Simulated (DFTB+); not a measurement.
DFTB+ input (SCC-DFTB): The folder sk holds the Slater-Koster set scc that CP2K ships.

```
Geometry = xyzFormat {
14

C     -2.31833500     0.59078600     0.05953600
C     -0.86022900     0.23165000     0.02338800
C      0.13772600     1.19887000     0.12517900
C      1.46850600     0.81439300     0.08627300
C      1.76756200    -0.53622900    -0.05434100
N      0.83270600    -1.47844700    -0.15346700
C     -0.44164800    -1.09116700    -0.11421800
H     -2.57769200     1.27178600    -0.75425800
H     -2.57927000     1.08922700     0.99588900
H     -2.94421700    -0.29667800    -0.03360000
H     -0.12818800     2.24409400     0.23396700
H      2.26335000     1.54459000     0.16315700
H      2.79825700    -0.87266800    -0.08850700
H     -1.18267800    -1.88103500    -0.19727800
}
Hamiltonian = DFTB {
  SCC = Yes
  SCCTolerance = 1e-8
  MaxSCCIterations = 300
  Charge = 0
  SlaterKosterFiles = Type2FileNames {
    Prefix = "sk/"
    Separator = ""
    Suffix = ".spl"
    LowerCaseTypeName = Yes
  }
  MaxAngularMomentum {
    C = "p"
    H = "s"
    N = "p"
  }
  Filling = Fermi { Temperature [K] = 0 }
}
ParserOptions { ParserVersion = 14 }
```

From the output:

```
    3   1   0   0       1.21026593  s
    3   2   1  -1       0.93634103  p_y
    3   2   1   0       0.98633204  p_z
    3   2   1   1       0.92749144  p_x
    4   1   0   0       1.21016402  s
    4   2   1  -1       0.94069350  p_y
    4   2   1   0       1.01969834  p_z
    4   2   1   1       0.93161609  p_x
    5   1   0   0       1.17606017  s
    5   2   1  -1       0.88382118  p_y
    5   2   1   0       0.95044055  p_z
    5   2   1   1       0.92409681  p_x
    6   1   0   0       1.47476017  s
    6   2   1  -1       1.58225567  p_y
    6   2   1   0       1.11622893  p_z
    6   2   1   1       1.04165074  p_x
    7   1   0   0       1.18015100  s
    7   2   1  -1       0.90971731  p_y
    7   2   1   0       0.95953316  p_z
    7   2   1   1       0.89854978  p_x
    8   1   0   0       0.93118459  s
    9   1   0   0       0.93118453  s
   10   1   0   0       0.93770505  s
   11   1   0   0       0.93234998  s
   12   1   0   0       0.92790145  s
   13   1   0   0       0.95129062  s
   14   1   0   0       0.95268040  s

Fermi level:                        -0.1389812959 H           -3.7819 eV
Band energy:                       -15.1865003985 H         -413.2457 eV
TS:                                  0.0000000000 H            0.0000 eV
Band free energy (E-TS):           -15.1865003985 H         -413.2457 eV
Extrapolated E(0K):                -15.1865003985 H         -413.2457 eV
Input / Output electrons (q):     36.0000000000     36.0000000000

Energy H0:                         -15.8695043531 H         -431.8312 eV
Energy SCC:                          0.0072902930 H            0.1984 eV
Total Electronic energy:           -15.8622140601 H         -431.6328 eV
Repulsive energy:                    0.5480898785 H           14.9143 eV
Total energy:                      -15.3141241816 H         -416.7185 eV
Extrapolated to 0:                 -15.3141241816 H         -416.7185 eV
Total Mermin free energy:          -15.3141241816 H         -416.7185 eV
Force related energy:              -15.3141241816 H         -416.7185 eV

Non-constrained calculation

SCC converged

Dipole moment:   -0.25269056    0.45405602    0.04713513 au
Dipole moment:   -0.64227540    1.15409537    0.11980557 Debye
```

The geometry given is a B3LYP-D3(BJ)/def2-TZVP minimum.
